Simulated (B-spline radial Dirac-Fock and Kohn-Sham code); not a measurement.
# Core and valence levels of Cm⁴⁴⁺

System: curium as Cm⁴⁴⁺ in the configuration [Kr] 4d10 4f6; nuclear rms radius 5.8153 fm (A = 247).

The run's input, task.json:

```json
{"items": [{
  "Z": 96,
  "q": 44,
  "cfg": [[1, 0, 2], [2, 0, 2], [2, 1, 6], [3, 0, 2], [3, 1, 6], [3, 2, 10], [4, 0, 2], [4, 1, 6], [4, 2, 10], [4, 3, 6]],
  "A": 247,
  "rrms": 5.8153,
  "do": ["binding"]
}]}
```

Run with: `python xray_run.py task.json out`

These are calculated numbers from a radial finite-basis atomic code; the model is Dirac-Fock energy differences between relaxed states, corrected for Breit and QED terms. No correlation. Energies are counted from the vacuum level.

All terms are in eV, carry their sign (relaxation lowers the binding energy) and add up to the binding energy; ⟨r⟩ is the mean radius of the orbital in the initial state.

```
subshell  −ε (Koopmans)  relaxation    Breit      QED  binding energy  ⟨r⟩ (bohr)
      1s       131070.9      -82.03  -557.62  -298.57        130132.7       0.013
      2s        26583.8      -39.28   -71.81   -50.88         26421.9       0.053
   2p1/2        25713.1      -45.26  -118.35    -5.13         25544.4       0.043
   2p3/2        20966.8      -38.50   -61.56    -6.95         20859.8       0.053
      3s         8239.6      -14.58   -15.32   -12.11          8197.6       0.137
   3p1/2         7845.7      -16.00   -25.13    -1.63          7803.0       0.129
   3p3/2         6717.7      -13.17   -12.57    -1.97          6690.0       0.147
   3d3/2         6108.8      -16.19   -11.25     0.75          6082.1       0.127
   3d5/2         5886.9      -15.22    -7.70     0.21          5864.2       0.132
      4s         3399.4       -2.85    -4.50    -3.60          3388.4       0.288
   4p1/2         3217.8       -3.05    -7.18    -0.46          3207.1       0.284
   4p3/2         2882.5       -2.31    -3.44    -0.59          2876.1       0.315
   4d3/2         2596.1       -2.63    -2.88     0.20          2590.8       0.305
   4d5/2         2532.1       -2.38    -1.88     0.04               ?       0.314
      4f         2180.5       -2.97    -0.57     0.16          2177.1       0.292
```

Q: Which binding energy belongs in the row of 4d5/2?

A: 2527.8 eV, the sum of the terms in that row (to rounding).

For the deepest level, K (1s), the Breit terms make up -0.429 % of the binding energy, QED -0.229 % and orbital relaxation -0.063 %.

Spin-orbit splittings: 2p 4684.6 eV, 3p 1113.0 eV, 3d 217.9 eV, 4p 331.0 eV, 4d 62.96 eV.

Going to the tabulated ground configuration of the next ion removes an electron from N6,7 (4f), computed at 2177.1 eV. NIST lists 2160 ± 110 eV as the ionisation energy of this species (theoretical), -17.12 eV from the computed value, within the stated uncertainty.
